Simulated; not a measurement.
Reactions of `[OH][Zr]([F])([F])[F]`.

Isolated molecules relaxed with PBE0-D4/def2-TZVP; ΔE leaves out vibrations. CCSD(T)/CBS is the MP2 limit (def2-TZVPP, def2-QZVPP) plus CCSD(T) − MP2 in def2-TZVPP, frozen cores. This one scheme is used for every species. Functionals use def2-TZVPP. Elements past krypton have def2 core potentials. For Br, Ga, Ge, Se, Zr outer-core shells are correlated without core-valence functions, which leaves a few kJ/mol of doubt a bond. Scalar relativity is left out up to krypton. Each species was taken in one conformer, which may not be the lowest. Close contacts that the SMILES don't draw, and that count in the energies: Br···B 2.50 Å in `B[SiH](Cl)Br`.

| reaction | CCSD(T)/CBS(def2) (kJ/mol) |
| --- | --- |
| `[OH][Zr]([F])([F])[F]` + tert-butylamine → `CC(C)(C)[NH][Zr]([F])([F])[F]` + H₂O | ? |
| `[OH][Zr]([F])([F])[F]` + `N=C=O` → `O=C=[N][Zr]([F])([F])[F]` + H₂O | 0 |
| `[OH][Zr]([F])([F])[F]` + `C[SiH](F)[SiH2]N` → `[NH2][Zr]([OH])([F])[F]` + `C[SiH](F)[SiH2]F` | 32 |
| `[OH][Zr]([F])([F])[F]` + `BrC1CCCC1` → `[F][Zr]([F])([F])[Br]` + `OC1CCCC1` | 13 |
| `[OH][Zr]([F])([F])[F]` + `B[SiH](Cl)Br` → `[OH][Zr]([F])([F])[Br]` + `B[SiH](F)Cl` | -31 |
| `[OH][Zr]([F])([F])[F]` + `C[SiH](Cl)[GeH3]` → `[CH3][Zr]([F])([F])[F]` + `O[SiH](Cl)[GeH3]` | ? |
| `[OH][Zr]([F])([F])[F]` + `F[SiH](F)[SeH]` → `[F][Zr]([F])([F])[SeH]` + `O[SiH](F)F` | ? |
| `[OH][Zr]([F])([F])[F]` + `SC1BO1` → `[OH][Zr]([F])([F])[SH]` + `FC1BO1` | 113 |
| `[OH][Zr]([F])([F])[F]` + `[OH][Ga]([Cl])[Br]` → `[F][Zr]([F])([F])[Cl]` + `[OH][Ga]([OH])[Br]` | 32 |
| `[OH][Zr]([F])([F])[F]` + `[SiH]S` → `[F][Zr]([F])([F])[SH]` + `O[SiH]` | 38 |

(1) Fill in the missing values. (Best estimate.)

Largest T1 diagnostic: 0.018, for `O=C=[N][Zr]([F])([F])[F]`.

Results:

(1) The calculation gave: `[OH][Zr]([F])([F])[F]` + tert-butylamine → `CC(C)(C)[NH][Zr]([F])([F])[F]` + H₂O: +52.9 kJ/mol; `[OH][Zr]([F])([F])[F]` + `C[SiH](Cl)[GeH3]` → `[CH3][Zr]([F])([F])[F]` + `O[SiH](Cl)[GeH3]`: +83.5 kJ/mol; `[OH][Zr]([F])([F])[F]` + `F[SiH](F)[SeH]` → `[F][Zr]([F])([F])[SeH]` + `O[SiH](F)F`: -24.0 kJ/mol.

Wall-clock times of runs on species here (3 to 19 atoms): PBE0-D4/def2-TZVPP single point (30 runs), 0.2 to 12 s each on 2 to 5 threads, plus one NVIDIA H100 GPU for 3 of the runs; CCSD(T)/def2-QZVPP single point (4 runs), 1.4 to 28 s each on 2 to 4 threads; PBE0-D4/def2-TZVP relaxation (30 runs), 0.8 s to 1.9 min each on 2 to 5 threads, plus one NVIDIA H100 GPU for 3 of the runs; PBE0-D4/def2-TZVP vibrational analysis (28 runs), 0.8 s to 5.1 min each on 2 to 4 threads, plus one NVIDIA H100 GPU for 2 of the runs. They ran on various AMD EPYC, Arm Neoverse and Intel Xeon processors (where recorded). Some hosts and some GPUs were shared with other jobs. The program was a development build.
